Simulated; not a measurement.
Reactions of `C=NC(F)[SiH2]N`.

Isolated molecules relaxed with PBE0-D4/def2-TZVP; ΔE leaves out vibrations. CCSD(T)/CBS adds triple-zeta CCSD(T) − MP2 to the extrapolated MP2 energy (def2 sets, frozen cores). This one scheme is used for every species, atoms too. Functionals use def2-TZVPP. Open shells (•) are unrestricted, without spin–orbit coupling. Spin–orbit coupling would lower the free atoms: a little for C, F, Si. Each species was taken in one conformer, which may not be the lowest.

| reaction | B2PLYP (kJ/mol) |
| --- | --- |
| `C=NC(F)[SiH2]N` + `[SiH3][SiH3]` → `N[SiH2][SiH2][SiH3]` + `C=NCF` | -8 |
| `C=NC(F)[SiH2]N` + NH₃ → `N[SiH2]N` + `C=NCF` | -76 |
| `C=NC(F)[SiH2]N` + `N[SiH](O)S` → `N[SiH2]S[SiH](N)O` + `C=NCF` | -96 |
| `C=NC(F)[SiH2]N` + `OBF` → `N[SiH2]OBF` + `C=NCF` | -122 |
| `C=NC(F)[SiH2]N` + `O[SiH3]` → `C=NC(F)O[SiH3]` + `N[SiH3]` | 31 |
| `C=NC(F)[SiH2]N` + `N[SiH](S)Cl` → `N[SiH2]S[SiH](N)Cl` + `C=NCF` | -84 |
| `C=NC(F)[SiH2]N` → `C=N[SiH2]N` + `[CH]F` | 317 |
| `C=NC(F)[SiH2]N` + H₂ → `N[SiH2]CF` + `C=N` | -37 |
| `C=NC(F)[SiH2]N` → `C=NCF` + `N[SiH]` | 135 |
| `C=NC(F)[SiH2]N` → 2 C• + F• + 7 H• + 2 N• + Si• | 4745 |

Q: Give the CCSD(T)/CBS values in the same order. (An estimate is asked.)

A: The calculation gave: -11, -72, -100, -119, 33, -89, 319, -34, 145, 4787 kJ/mol.

Largest T1 diagnostic: 0.018, for `[CH]F`.

Wall times of runs on species here (2 to 14 atoms): PBE0-D4/def2-TZVPP single point (21 runs), 0.05 to 15 s each on 2 to 4 threads, plus one NVIDIA H100 GPU for 3 of the runs; PBE0-D4/def2-TZVP vibrational analysis (15 runs), 0.15 s to 2.4 min each on 2 to 4 threads. They ran on various AMD EPYC, Arm Neoverse and Intel Xeon processors (where recorded). Some hosts and some GPUs were shared, and the program was a development build.
